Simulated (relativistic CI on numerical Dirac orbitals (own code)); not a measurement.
Line list: Forbidden lines, Og LXXI

Calculated at this level of theory: Dirac-Coulomb-Breit CI, separate exchange-only KLI orbitals for each configuration, model QED (radiative potential, 1s self-energy scaled to tabulated hydrogen-like ionisation energies up to Z = 110 and extrapolated), unscaled Slater integrals (own radial code, finite nucleus).

Configurations in the expansion (outside the closed core [Ar] 3d10): 4s2 4p6 4d10 4f2, 4s2 4p6 4d9 4f3, 4s2 4p6 4d10 4f 5s, 4s2 4p5 4d10 4f3, 4s2 4p6 4d10 5s2, 4s2 4p6 4d10 4f 5p, 4s2 4p6 4d9 4f2 5s, 4s 4p6 4d10 4f3, 4s2 4p6 4d10 5s 5p, 4s2 4p6 4d10 4f 5d, 4s2 4p6 4d9 4f2 5p, 4s2 4p6 4d10 4f 5f, 4s2 4p6 4d10 4f 5g, 4s2 4p6 4d10 5p 5d, 4s2 4p5 4d10 4f2 5s, 4s2 4p6 4d10 4f 6s, 4s2 4p6 4d10 4f 6p, 4s2 4p6 4d10 4f 6d, 4s2 4p6 4d10 4f 6g, 4s 4p6 4d10 4f 5s2, 4s2 4p6 4d10 4f 7s, 4s2 4p6 4d10 5s 5d, 4s2 4p6 4d9 5s2 5d, 4s2 4p6 4d10 5p2, 4s2 4p6 4d9 5s 5p2, 4s2 4p6 4d10 5d2, 4s2 4p6 4d9 5s 5d2. Double excitations out of closed p, d and f shells are left out; levels of such configurations are missing from the list, as are those of other unlisted configurations, and high levels can miss mixing partners.

| λ vac (nm) | Lower | Upper | Type | A (s⁻¹) | gf | Branching (%) |
| --- | --- | --- | --- | --- | --- | --- |
| 2.4978 | 4s2 4p6 4d10 4f2 1I_6 [7] | 4s2 4p6 4d9 4f3 3K°_8 [151] | M2 | 4.78e+05 | 7.60e-07 | 24.7 |
| 2.5204 | 4s2 4p6 4d10 4f2 1I_6 [7] | 4s2 4p6 4d9 4f3 3K°_8 [143] | M2 | 5.44e+04 | 8.81e-08 | 3.9 |
| 2.5565 | 4s2 4p6 4d10 4f2 1I_6 [7] | 4s2 4p6 4d9 4f3 3K°_8 [129] | M2 | 1.35e+05 | 2.25e-07 | 7.3 |
| 16.399 | 4s2 4p6 4d10 4f2 3P_1 [9] | 4s2 4p6 4d10 4f2 1S_0 [13] | M1 | 4.08e+06 | 1.64e-05 | 99.9 |
| 17.387 | 4s2 4p6 4d10 4f2 3F_3 [6] | 4s2 4p6 4d10 4f2 1D_2 [12] | M1 | 6.36e+05 | 1.44e-05 | 22.3 |
| 17.451 | 4s2 4p6 4d10 4f2 3F_2 [2] | 4s2 4p6 4d10 4f2 3P_1 [9] | M1 | 2.36e+05 | 3.24e-06 | 21.8 |
| 18.101 | 4s2 4p6 4d9 4f3 5L°_8 [32] | 4s2 4p6 4d9 4f3 3K°_8 [117] | M1 | 5.90e+05 | 4.92e-05 | 25.3 |
| 18.739 | 4s2 4p6 4d9 4f3 3M°_9 [40] | 4s2 4p6 4d9 4f3 3K°_8 [129] | M1 | 2.34e+05 | 2.09e-05 | 12.7 |
| 18.830 | 4s2 4p6 4d9 4f3 3M°_9 [40] | 4s2 4p6 4d9 4f3 3L°_9 [128] | M1 | 4.30e+05 | 4.34e-05 | 24.4 |
| 18.942 | 4s2 4p6 4d10 4f2 3F_2 [2] | 4s2 4p6 4d10 4f2 3P_2 [8] | M1 | 1.20e+06 | 3.23e-05 | 99.7 |
| 18.959 | 4s2 4p6 4d9 4f3 3L°_7 [18] | 4s2 4p6 4d9 4f3 3K°_8 [55] | M1 | 1.19e+05 | 1.09e-05 | 96.6 |
| 19.029 | 4s2 4p6 4d10 4f2 3H_5 [4] | 4s2 4p6 4d10 4f2 3F_4 [11] | M1 | 1.49e+05 | 7.29e-06 | 5.4 |
| 19.379 | 4s2 4p6 4d9 4f3 3M°_10 [45] | 4s2 4p6 4d9 4f3 3L°_9 [128] | M1 | 2.30e+05 | 2.46e-05 | 13.0 |
| 19.394 | 4s2 4p6 4d10 4f2 3H_4 [1] | 4s2 4p6 4d10 4f2 3F_3 [6] | M1 | 8.24e+04 | 3.25e-06 | 5.2 |
| 19.481 | 4s2 4p6 4d10 4f2 3H_5 [4] | 4s2 4p6 4d10 4f2 3H_6 [10] | M1 | 2.30e+06 | 1.70e-04 | 85.8 |
| 19.624 | 4s2 4p6 4d10 4f2 3H_4 [1] | 4s2 4p6 4d10 4f2 1G_4 [5] | M1 | 7.22e+05 | 3.75e-05 | 99.9 |
| 19.904 | 4s2 4p6 4d10 4f2 3P_2 [8] | 4s2 4p6 4d10 4f2 1D_2 [12] | M1 | 1.69e+06 | 5.00e-05 | 59.1 |
| 20.107 | 4s2 4p6 4d9 4f3 3M°_10 [45] | 4s2 4p6 4d9 4f3 3N°_11 [120] | M1 | 8.98e+05 | 1.25e-04 | 99.9 |
| 20.109 | 4s2 4p6 4d9 4f3 5H°_5 [30] | 4s2 4p6 4d9 4f3 5H°_6 [103] | M1 | 2.39e+06 | 1.88e-04 | 2.6 |
| 20.119 | 4s2 4p6 4d10 4f2 1G_4 [5] | 4s2 4p6 4d10 4f2 3F_4 [11] | M1 | 1.19e+06 | 6.50e-05 | 43.4 |
| 20.130 | 4s2 4p6 4d9 4f3 3L°_9 [72] | 4s2 4p6 4d9 4f3 3M°_10 [155] | M1 | 8.10e+05 | 1.03e-04 | 92.4 |
| 20.130 | 4s2 4p6 4d9 4f3 3I°_7 [53] | 4s2 4p6 4d9 4f3 3K°_8 [129] | M1 | 3.07e+05 | 3.17e-05 | 16.6 |
| 20.304 | 4s2 4p6 4d9 4f3 3K°_8 [55] | 4s2 4p6 4d9 4f3 3K°_8 [129] | M1 | 5.89e+05 | 6.19e-05 | 31.9 |
| 20.367 | 4s2 4p6 4d10 4f2 3F_3 [6] | 4s2 4p6 4d10 4f2 3F_4 [11] | M1 | 1.40e+06 | 7.85e-05 | 51.1 |
| 20.411 | 4s2 4p6 4d9 4f3 3K°_8 [55] | 4s2 4p6 4d9 4f3 3L°_9 [128] | M1 | 5.99e+05 | 7.11e-05 | 34.0 |
| 20.465 | 4s2 4p6 4d9 4f3 5K°_7 [36] | 4s2 4p6 4d9 4f3 5K°_8 [109] | M1 | 2.96e+06 | 3.16e-04 | 86.4 |
| 20.651 | 4s2 4p6 4d9 4f3 3L°_7 [46] | 4s2 4p6 4d9 4f3 3K°_8 [117] | M1 | 1.25e+06 | 1.36e-04 | 53.6 |
| 20.786 | 4s2 4p6 4d10 4f2 3H_4 [1] | 4s2 4p6 4d10 4f2 3H_5 [4] | M1 | 2.25e+06 | 1.60e-04 | 100.0 |
| 21.077 | 4s2 4p6 4d9 4f3 3I°_7 [90] | 4s2 4p6 4d9 4f3 3K°_8 [167] | M1 | 5.28e+05 | 5.98e-05 | 38.3 |
| 21.132 | 4s2 4p6 4d9 4f3 3I°_7 [75] | 4s2 4p6 4d9 4f3 3K°_8 [151] | M1 | 3.27e+05 | 3.72e-05 | 16.9 |
| 21.212 | 4s2 4p6 4d9 4f3 5L°_8 [32] | 4s2 4p6 4d9 4f3 5L°_9 [104] | M1 | 3.21e+06 | 4.12e-04 | 88.0 |
| 21.723 | 4s2 4p6 4d9 4f3 1L°_8 [63] | 4s2 4p6 4d9 4f3 3L°_9 [132] | M1 | 7.91e+05 | 1.06e-04 | 65.9 |
| 21.841 | 4s2 4p6 4d9 4f3 3M°_9 [40] | 4s2 4p6 4d9 4f3 5L°_10 [111] | M1 | 8.05e+05 | 1.21e-04 | 45.7 |
| 21.867 | 4s2 4p6 4d10 4f2 3P_1 [9] | 4s2 4p6 4d10 4f2 1D_2 [12] | M1 | 5.29e+05 | 1.89e-05 | 18.5 |
| 21.969 | 4s2 4p6 4d10 4f2 3F_2 [2] | 4s2 4p6 4d10 4f2 3F_3 [6] | M1 | 1.49e+06 | 7.55e-05 | 94.8 |
| 22.093 | 4s2 4p6 4d9 4f3 1K°_7 [73] | 4s2 4p6 4d9 4f3 3K°_8 [143] | M1 | 7.04e+05 | 8.75e-05 | 51.0 |
| 22.104 | 4s2 4p6 4d9 4f3 3K°_8 [83] | 4s2 4p6 4d9 4f3 3K°_8 [151] | M1 | 6.58e+05 | 8.19e-05 | 34.0 |
| 22.381 | 4s2 4p6 4d9 4f3 1L°_8 [63] | 4s2 4p6 4d9 4f3 3K°_8 [129] | M1 | 3.06e+05 | 3.91e-05 | 16.6 |
| 22.583 | 4s2 4p6 4d9 4f3 3M°_10 [45] | 4s2 4p6 4d9 4f3 5L°_10 [111] | M1 | 9.15e+05 | 1.47e-04 | 51.9 |
| 23.012 | 4s2 4p6 4d9 4f3 3L°_7 [18] | 4s2 4p6 4d9 4f3 5L°_8 [32] | M1 | 2.25e+06 | 3.04e-04 | 100.0 |
| 23.829 | 4s2 4p6 4d9 4f3 3M°_9 [40] | 4s2 4p6 4d9 4f3 5L°_9 [104] | M1 | 3.91e+05 | 6.33e-05 | 10.7 |
| 24.013 | 4s2 4p6 4d10 4f2 3P_0 [3] | 4s2 4p6 4d10 4f2 3P_1 [9] | M1 | 8.48e+05 | 2.20e-05 | 78.1 |
| 24.411 | 4s2 4p6 4d10 4f2 1I_6 [7] | 4s2 4p6 4d10 4f2 3H_6 [10] | M1 | 3.81e+05 | 4.42e-05 | 14.2 |
| 24.450 | 4s2 4p6 4d9 4f3 3K°_8 [55] | 4s2 4p6 4d9 4f3 5K°_8 [109] | M1 | 3.11e+05 | 4.74e-05 | 9.1 |
| 25.224 | 4s2 4p6 4d9 4f3 3L°_9 [72] | 4s2 4p6 4d9 4f3 3L°_9 [128] | M1 | 3.76e+05 | 6.82e-05 | 21.3 |

Terms are leading LS components. Brackets give the number of a level in order of energy, since labels repeat. The list gives strong lines, with weight on those to low levels, among the lowest 400 of 2106 levels, so that lines to higher ones, which can be the strongest, are missing. Levels whose partners in the same complex of configurations lie outside the list can be far off, and so can their lines. Rates are taken at the computed energies, electric ones in the length gauge.

At this charge energies of transitions that change n are usually good to better than 1 %, and those within a shell (Δn = 0) to a few per cent.

LS names give the leading component of a level, which can be under half, so a name can repeat, a term be missing and a line seem to break the LS rules.

Cost: the calculation behind this took 5.2 s on one thread of Intel Xeon Platinum 8259CL (Skylake/Cascade Lake). The host was shared with other jobs, which can slow a run.
